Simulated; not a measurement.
Reactions of CH5NSn (`[CH3][Sn][NH2]`).

Gas-phase electronic energies from the program, PBE0-D4/def2-TZVP geometries. CBS: MP2 limit from def2 TZ/QZ plus the TZ coupled-cluster correction, frozen cores. This one scheme is used for every species, atoms too. DFT in def2-TZVPP. Open shells (•) are unrestricted, without spin–orbit coupling. Spin–orbit coupling would lower the free atoms: a little for C; strongly for Sn. def2 core potentials past Kr. For Br, Sn outer-core shells are correlated without core-valence functions, so the limit isn't a true one: a few kJ/mol of doubt a bond, and 10 to 20 or more in all where bonds break to atoms. Scalar relativity is left out up to krypton. Each species was taken in one conformer, which may not be the lowest.

```tsv
reaction	PBE-D4 (kJ/mol)
`[CH3][Sn][NH2]` + H₂S → `[NH2][Sn][SH]` + CH₄	-140
`[CH3][Sn][NH2]` + HBr → `[CH3][Sn][Br]` + NH₃	-107
`[CH3][Sn][NH2]` → `[CH2]1[NH][SnH2]1`	204
`[CH3][Sn][NH2]` + HCl → `[NH2][Sn][Cl]` + CH₄	-176
`[CH3][Sn][NH2]` + `OB([SiH3])O[SiH3]` → `[NH2][Sn][O][SiH3]` + `CB(O)[SiH3]`	12
`[CH3][Sn][NH2]` → C• + 5 H• + N• + Sn•	2681
`[CH3][Sn][NH2]` → `N=[CH][SnH3]`	213
`[CH3][Sn][NH2]` + H₂S → `[CH3][Sn][SH]` + NH₃	-67
`[CH3][Sn][NH2]` + HCl → `[CH3][Sn][Cl]` + NH₃	-93
`[CH3][Sn][NH2]` + `CCOCF` → `[CH3][Sn][F]` + `CCOCN`	-58
```

Task: Give the CCSD(T)/CBS values in the same order. (Best estimate.)

Result: the program gave: -134, -109, 223, -173, 15, 2647, 211, -62, -92, -60 kJ/mol.

Largest T1 diagnostic: 0.016, for `[CH2]1[NH][SnH2]1`.

Wall-clock times of runs on species here (2 to 14 atoms): PBE-D4/def2-TZVPP single point (19 runs), 0.2 to 3.7 s each; PBE0-D4/def2-TZVPP single point (19 runs), 0.2 to 3.8 s each; CCSD(T)/def2-TZVPP single point (19 runs), 0.25 s to 5 min each; PBE0-D4/def2-TZVP vibrational analysis (17 runs), 1.5 s to 3.1 min each. They ran on 2 to 4 threads of various AMD EPYC, Arm Neoverse and Intel Xeon processors (where recorded). Some hosts were shared, and the program was a development build.
